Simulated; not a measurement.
`COC#C[SiH3]` + `[OH][SbH2]` → `[SiH3][O][SbH2]` + `C#COC`  (ligand exchange at the Si–C bond)

Calculated with an electronic-structure code (gas phase, PBE0-D4/def2-TZVP geometries, no zero-point term in ΔE). CBS: MP2 limit from def2 TZ/QZ plus the TZ coupled-cluster correction, frozen cores. This one scheme is used for every species. Functionals use def2-TZVPP. def2 core potentials past Kr. For Sb outer-core shells are correlated without core-valence functions, which leaves a few kJ/mol of doubt a bond.

| level | ΔE (kJ/mol) |
| --- | --- |
| LDA (SPW92) | -39.8 |
| BLYP-D4 | -48.3 |
| r2SCAN-D4 | -44.5 |
| B97M-V | -47.7 |
| r2SCANh-D4 | -46.4 |
| r2SCAN | -44.3 |
| PBE0 | -42.0 |
| CCSD/def2-SVP | -55.4 |

(1) What does CCSD(T)/CBS give? (Best estimate.)

Largest T1 diagnostic among the species: 0.014.

## Answers

(1) Computed: -52.6 kJ/mol. The listed levels differ from it by 12.8, 4.3, 8.1, 4.9, 6.2, 8.3, 10.6, -2.8 kJ/mol.

The D4 term adds −3.1 kJ/mol with B3LYP and −1.5 kJ/mol with PBE0; it sums over pairs of atoms, weighted by their polarisabilities, and B3LYP, whose exchange is more repulsive, gets the larger term. Leaving LDA and LC-ωPBE aside and taking each functional with its dispersion term where it has one, the values, not all of them listed here, spread over 25.8 kJ/mol, from BHLYP-D4 to revPBE-D4. LDA lies −4.3 kJ/mol from PBE without D4. In def2-TZVPP, CCSD(T) changes the Hartree–Fock value by +15.0 kJ/mol (the triples alone add +3.4 kJ/mol) and MP2 changes it by +15.4 kJ/mol.

B3LYP here is the variant with VWN-RPA as its local correlation; programs differ in this.

CCSD(T)/CBS has its own doubt, a few kJ/mol and more with outer-core shells, so smaller differences from it don't rank the levels.

Wall-clock times of runs on species here (5 to 11 atoms): revPBE-D4/def2-TZVPP single point (4 runs), 1 to 2.5 s each; PBE-D4/def2-TZVPP single point (4 runs), 1.2 to 5.5 s each; BHLYP-D4/def2-TZVPP single point (4 runs), 1.2 to 5.5 s each; r2SCANh-D4/def2-TZVPP single point (4 runs), 2.3 to 5.5 s each; PBE0-D4/def2-TZVP relaxation (4 runs), 8.5 to 77 s each; CCSD(T)/def2-TZVPP single point (4 runs), 12 s to 2.1 min each. They ran on 2 to 4 threads of Arm Neoverse V1 or Arm Neoverse V2 (where recorded). Some hosts were shared, and the program was a development build.
